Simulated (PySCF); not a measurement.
Compound: C6H5CuN2S (singlet state).
Bonds: Cu1–N2, Cu1–N13, N2–C3, N2–C7, C3–C4, C4–C5, C5–C6, C6–C7, N13–C14, C14–S15. Hydrogens: H8 on C3; H9 on C4; H10 on C5; H11 on C6; H12 on C7.

The calculation used delta-SCF UKS SCAN, pcX-2 on the ionised atom (unc-x2c-TZVPall on a metal), pcseg-1 elsewhere, spin-free X2C (PySCF). These are vertical core ionisation energies against the vacuum level, from separate self-consistent calculations with and without the core hole.

Some binding energies are withheld.

```tsv
atom(s)	bonded to	level	binding energy (eV)
C14	N and S	C 1s	291.09
N13	C and Cu	N 1s	403.25
S15	C	S 1s	?
Cu1	2 N	Cu 2p3/2	?
```

(1) What is the S 1s binding energy of S15?

(2) Fill in Cu 2p3/2 for Cu1.

(3) Which photon energy gives electrons from S 1s of S15 a kinetic energy of 100 eV, and what is their de Broglie wavelength?

## Answers

(1) 2475.18 eV (sulfur bonded to C).

(2) 938.11 eV (copper bonded to 2 N), with 2p1/2 at 958.77 eV.

(3) hν = 2475.18 + 100 = 2575.18 eV, recoil neglected; λ = 12.264 Å/√(E/eV) = 1.23 Å.

The list is incomplete; no value stands for C 1s of C3, C4, C5, C6, C7 or N 1s of N2 (atom 2) (hole states with ⟨S²⟩ of 1 or more are left out). For 2p shells one spin-free hole was relaxed; a mean-field spin–orbit operator and the ground-state splitting of the three 2p orbitals were then diagonalised within the shell. The shell's mean is (2 × 2p3/2 + 2p1/2)/3, and the degeneracies 2j + 1 give areas of 2:1. 2p1/2 minus 2p3/2 (ligand field included): Cu 20.65 eV. Satellites of the metal's 2p lines aren't described. Geometry: PBE0-D3(BJ)/def2-SVP; no solvent, vibrations or thermal averaging. Metal 2p energies of this one-determinant scheme are less reliable than its 1s energies.

The PySCF run behind this (15 atoms in its input) took 8.4 min (wall time) on 2 threads of Intel Xeon at 2.5 GHz, with a peak memory of 1.1 GiB. The host was shared, so the time is rough.
